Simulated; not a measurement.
C2H6N2Si can be A, `C/N=C1\N[SiH2]1`, or B, `NC1N=C1[SiH3]`.

Isolated molecules relaxed with PBE0-D4/def2-TZVP; ΔE leaves out vibrations. CCSD(T)/CBS is the MP2 limit (def2-TZVPP, def2-QZVPP) plus CCSD(T) − MP2 in def2-TZVPP, frozen cores. Functionals use def2-TZVPP. B3LYP here is the variant with VWN-RPA as its local correlation; programs differ in this. Each species was taken in one conformer, which may not be the lowest.

A:

Z-matrix (Å, degrees):
```
C
N 1 1.448
H 1 1.091 2 109.3
H 1 1.096 2 110.4 3 117.7
H 1 1.099 2 113.8 3 -120.9
C 2 1.256 1 117.3 3 150.7
Si 6 1.823 2 158.0 1 175.6
N 6 1.390 2 138.8 1 -0.4
H 7 1.482 6 124.6 2 85.9
H 7 1.482 6 122.0 2 -76.1
H 8 1.008 6 131.5 2 12.6
```

B:

```xyz
11

N    -0.3563    0.7712   -1.9016
C    -0.2918    1.1095   -0.5268
N     1.0192    1.1299    0.2088
C     0.2163    0.1842    0.4633
Si    0.1067   -1.3791    1.4714
H     0.3280    0.0674   -2.1460
H    -0.2047    1.5808   -2.4908
H    -1.0109    1.8715   -0.2400
H    -0.0603   -2.5196    0.5371
H     1.3403   -1.5384    2.2780
H    -1.0865   -1.2773    2.3466
```

(1) Which is lower in electronic energy at CCSD(T)/CBS, and by how much? (Estimate.)

(2) Give E(B) − E(A) in kJ/mol with B3LYP-D4, MP2/def2-TZVPP, CCSD(T)/def2-TZVPP, B3LYP, r2SCAN-D4, B2PLYP, PBE0-D4. (An estimate is asked.)

Largest T1 diagnostic: 0.014.

Answers

(1) Computed: A, by 43.3 kJ/mol.

(2) The calculation gave: B3LYP-D4 55.8, MP2/def2-TZVPP 43.4, CCSD(T)/def2-TZVPP 40.6, B3LYP 54.6, r2SCAN-D4 59.2, B2PLYP 50.8, PBE0-D4 54.4. None reverses the order clearly.

In def2-TZVPP, CCSD(T) changes the Hartree–Fock value by +4.8 kJ/mol (the triples alone add +1.4 kJ/mol) and MP2 changes it by +7.7 kJ/mol. From PBE to PBE0 (25 % exact exchange), in def2-TZVPP and without D4, E(B) − E(A) moves by −3.3 kJ/mol.

Wall times of runs on species here (11 atoms): PBE0-D4/def2-TZVPP single point (2 runs), 1.9 to 2.6 s each; B3LYP-D4/def2-TZVPP single point (2 runs), 3.2 to 3.9 s each; r2SCAN-D4/def2-TZVPP single point (2 runs), 3.4 to 4.4 s each; MP2/def2-QZVPP single point (2 runs), 17 to 19 s each; PBE0-D4/def2-TZVP relaxation (2 runs), 22 to 60 s each; CCSD(T)/def2-TZVPP single point (2 runs), 92 s to 2.1 min each. They ran on 4 threads of Arm Neoverse V2. The hosts were shared, and the program was a development build.
